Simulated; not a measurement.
`CB(F)F` → `F[B]F`• + `[CH3]`•  (homolysis of the B–C bond)

Gas-phase electronic energies from the program, PBE0-D4/def2-TZVP geometries. CCSD(T)/CBS is the MP2 limit (def2-TZVPP, def2-QZVPP) plus CCSD(T) − MP2 in def2-TZVPP, frozen cores. This one scheme is used for every species. DFT in def2-TZVPP. B3LYP here is the variant with VWN-RPA as its local correlation; programs differ in this. HSE06 is defined as in plane-wave codes. Open shells (•) are unrestricted, without spin–orbit coupling.

Task: What is ΔE at CCSD(T)/CBS? (Best estimate.)

Result: Computed: +478.3 kJ/mol.

Task: What do these levels give: r2SCAN-D4, B3LYP-D4, r2SCANh-D4, BHLYP-D4, CAM-B3LYP-D4, BLYP, HSE06, RPA@PBE/def2-TZVPP, HF/def2-TZVPP, MP2/def2-TZVPP, MP2/def2-QZVPP, SCS-MP2/def2-QZVPP? (An estimate is asked.)

Result: Computed: r2SCAN-D4 446.5, B3LYP-D4 460.4, r2SCANh-D4 447.1, BHLYP-D4 459.0, CAM-B3LYP-D4 468.3, BLYP 442.6, HSE06 464.2, RPA@PBE/def2-TZVPP 454.1, HF/def2-TZVPP 360.0, MP2/def2-TZVPP 477.2, MP2/def2-QZVPP 481.4, SCS-MP2/def2-QZVPP 481.1 kJ/mol.

Largest T1 diagnostic among the species: 0.015.

The D4 term adds +6.5 kJ/mol with B3LYP and +3.4 kJ/mol with PBE0; it sums over pairs of atoms, weighted by their polarisabilities, and B3LYP, whose exchange is more repulsive, gets the larger term. In def2-TZVPP, CCSD(T) changes the Hartree–Fock value by +110.2 kJ/mol (the triples alone add +6.9 kJ/mol) and MP2 changes it by +117.2 kJ/mol; breaking electron pairs costs correlation energy, which Hartree–Fock lacks. Leaving LDA and LC-ωPBE aside and taking each functional with its dispersion term where it has one, the values, not all of them listed here, spread over 40.0 kJ/mol, from r2SCAN-D4 to ωB97M-V. LDA lies +71.9 kJ/mol from PBE without D4, its usual overbinding.

Wall-clock times of runs on species here (3 to 7 atoms): PBE0-D4/def2-TZVPP single point (3 runs), 0.35 to 1.1 s each on 2 to 4 threads; B3LYP-D4/def2-TZVPP single point (3 runs), 0.45 to 1.6 s each on 2 to 4 threads; CCSD(T)/def2-TZVPP single point (3 runs), 1.1 to 23 s each on 2 to 4 threads; CCSD(T)/def2-QZVPP single point (2 runs), 8.5 to 26 s each on 2 threads. The processor was Arm Neoverse V1 (where recorded). Some hosts were shared, and the program was a development build.
